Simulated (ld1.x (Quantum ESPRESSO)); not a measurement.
Configuration tests for Th (TM)

ld1.x (Quantum ESPRESSO) 7.5 input, shortened:

```
&input
   title='Th', zed=90., rel=2, dft='PBESOL', iswitch=3,
   config='[Rn] 5f0 6d2 7s2 7p0', rel_dist='average'
 /
 &inputp
   pseudotype=2, tm=.true., lloc=0,
   nlcc=.true., rcore=1.96
 /
4
6P  2  1   6.00   0.00  2.20  2.20  0.0
6D  3  2   2.00   0.00  3.35  3.35  0.0
5F  4  3   0.00   0.00  1.90  1.90  0.0
7S  1  0   2.00   0.00  3.80  3.80  0.0
 &test
   configts(1)='5f0 6p6 6d2 7s2 7p0'
 /
```

Open shells are filled in proportion to 2j + 1 (rel_dist='average').

Energies are relative to the spin-unpolarised reference configuration 5f0 6p6 6d2 7s2 7p0; without spin polarisation the order of configurations can differ from experiment.

```json
{"valence configuration": "5f0 6p6 6d2 7s1 7p0", "charge": "+1", "ΔE all-electron (eV)": "6.933", "error AE − PS (meV)": "-3.4"}
{"valence configuration": "5f0 6p6 6d2 7s0 7p0", "charge": "+2", "ΔE all-electron (eV)": "19.130", "error AE − PS (meV)": "-26"}
{"valence configuration": "5f0 6p6 6d1 7s0 7p0", "charge": "+3", "ΔE all-electron (eV)": "37.896", "error AE − PS (meV)": "-23"}
{"valence configuration": "5f1 6p6 6d2 7s0 7p0", "charge": "+1", "ΔE all-electron (eV)": "8.163", "error AE − PS (meV)": "-400"}
{"valence configuration": "5f1 6p6 6d1 7s2 7p0", "charge": "0", "ΔE all-electron (eV)": "0.338", "error AE − PS (meV)": "-152"}
{"valence configuration": "5f0 6p6 6d2 7s1.5 7p0", "charge": "+0.5", "ΔE all-electron (eV)": "2.834", "error AE − PS (meV)": "-0.7"}
{"valence configuration": "5f1 6p6 6d1 7s1 7p0", "charge": "+1", "ΔE all-electron (eV)": "6.836", "error AE − PS (meV)": "-229"}
```

The run behind this took 4.6 s on one thread (processor not recorded).
